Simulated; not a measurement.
Reactions of C₂H₈GeOS, SMILES `C[O][GeH]([CH3])[SH]`.

Computed with an electronic-structure code on PBE0-D4/def2-TZVP structures; ΔE is electronic, products minus reactants. CCSD(T)/CBS adds triple-zeta CCSD(T) − MP2 to the extrapolated MP2 energy (def2 sets, frozen cores). This one scheme is used for every species. DFT in def2-TZVPP. def2 core potentials past Kr. For Ge, Se, W outer-core shells are correlated without core-valence functions, which leaves a few kJ/mol of doubt a bond. Scalar relativity is left out up to krypton. One conformer a species, not always the lowest.

```
                                                                                           reaction  ωB97X-V (kJ/mol)  ωB97M-V (kJ/mol)  B2PLYP (kJ/mol)
                  `C[O][GeH]([CH3])[SH]` + `C[SiH2]O[SiH3]` → `C[O][GeH2][SH]` + `C[SiH](C)O[SiH3]`                -9               -10               -7
                          `C[O][GeH]([CH3])[SH]` + `[Cl][GeH]` → `[CH3][GeH2][SH]` + `C[O][Ge][Cl]`               -75               -76              -81
                            `C[O][GeH]([CH3])[SH]` + `OC(O)[SeH]` → `C[Se]C(O)O` + `C[O][GeH2][SH]`                26                28               27
`C[O][GeH]([CH3])[SH]` + `[F][W]([F])(=[S])=[S]` → `C[O][GeH]([F])[SH]` + `[CH3][W]([F])(=[S])=[S]`                44                42               42
                           `C[O][GeH]([CH3])[SH]` + `ClBB[SeH]` → `C[O][GeH]([CH3])[SeH]` + `SBBCl`               -15               -16              -14
    `C[O][GeH]([CH3])[SH]` + `[OH][GeH]([OH])[Cl]` → `[CH3][GeH]([SH])[Cl]` + `C[O][GeH]([OH])[OH]`                -5                -5               -6
```

Problem. Give the CCSD(T)/CBS values in the same order. (Estimate.)

Solution. Computed: -7, -77, 29, 37, -12, -6 kJ/mol.

Largest T1 diagnostic: 0.022, for `[CH3][W]([F])(=[S])=[S]`.

Wall times of runs on species here (3 to 15 atoms): PBE0-D4/def2-TZVPP single point (18 runs), 0.45 to 15 s each on 2 to 4 threads, plus one NVIDIA H100 GPU for 3 of the runs; PBE0-D4/def2-TZVP vibrational analysis (13 runs), 4.3 s to 6.1 min each on 2 to 4 threads, plus one NVIDIA H100 GPU for one of the runs. They ran on various AMD EPYC, Arm Neoverse and Intel Xeon processors (where recorded). Some hosts and some GPUs were shared, so the times are rough. The program was a development build.
